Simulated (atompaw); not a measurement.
**Cutoff test, Th (Z = 90), PAW (atompaw)**

thorium, PAW, made with atompaw 4.2.0.5 (PBE, scalar-relativistic). Core [Xe] 4f14 5d10, reference 5f1 6s2 6p6 6d1 7s2 7p0. Waves: 6s (bound): rc 1.95 bohr; 7s (bound): rc 2.10 bohr; 6p (bound): rc 2.45 bohr; 7p (bound, empty): rc 2.65 bohr; 6d (bound): rc 3.00 bohr; 6d channel at 2.35 Ry: rc 3.00 bohr; 5f (bound): rc 1.40 bohr; 5f channel at 0.3 Ry: rc 3.00 bohr. Local part: troulliermartins scheme with l = 4 at 0 Ry, radius 2.45 bohr. Core correction: smooth core density matched at 1.65 bohr. Augmentation charge: besselshape compensation charge, radius 2.25 bohr; PAW radius 3.00 bohr; waves and projectors: custom rrkj vanderbiltortho.

The pseudo-atom Hamiltonian at the reference potential is diagonalised in spherical Bessel functions j_l(qr) that vanish at 20 bohr, with q² up to the cutoff. All-electron valence levels (Ry): 6s -3.1845, 7s -0.2999, 6p -1.5743, 7p -0.0868, 6d -0.1739, 5f -0.0928.

Q: How do the lowest levels (Ry) of each channel move with the cutoff, and are there ghosts?

A:

| cutoff (Ry) | s #1 | s #2 | s #3 | p #1 | p #2 | p #3 | d #1 | f #1 | Σ f·Δε (mRy) |
| --- | --- | --- | --- | --- | --- | --- | --- | --- | --- |
| 8 | -3.1752 | -0.2993 | -0.0014 | -1.5568 | -0.0804 | 0.0517 | -0.1718 | 0.0901 | 309.8 |
| 12 | -3.1834 | -0.2998 | -0.0015 | -1.5731 | -0.0853 | 0.0497 | -0.1738 | 0.0896 | 191.9 |
| 21 | -3.1844 | -0.2999 | -0.0015 | -1.5742 | -0.0867 | 0.0491 | -0.1739 | -0.0599 | 33.9 |
| 30 | -3.1844 | -0.2999 | -0.0015 | -1.5743 | -0.0868 | 0.0491 | -0.1739 | -0.0671 | 26.0 |
| 45 | -3.1845 | -0.2999 | -0.0015 | -1.5743 | -0.0868 | 0.0491 | -0.1739 | -0.0733 | 19.5 |
| 55 | -3.1845 | -0.2999 | -0.0015 | -1.5743 | -0.0868 | 0.0491 | -0.1739 | -0.0830 | 9.8 |
| 80 | -3.1845 | -0.2999 | -0.0015 | -1.5743 | -0.0868 | 0.0491 | -0.1739 | -0.0919 | 0.8 |
| 100 | -3.1845 | -0.2999 | -0.0015 | -1.5743 | -0.0868 | 0.0491 | -0.1739 | -0.0924 | 0.3 |
| 400 | -3.1845 | -0.2999 | -0.0015 | -1.5743 | -0.0868 | 0.0491 | -0.1739 | -0.0927 | 0.0 |

Result: no extra level below or beside the all-electron valence levels (s, p, d, f tested); 10 mRy is reached at 55 Ry and 1 mRy at 80 Ry.

Cost: the atompaw run behind this took 20 s on one thread (processor not recorded).
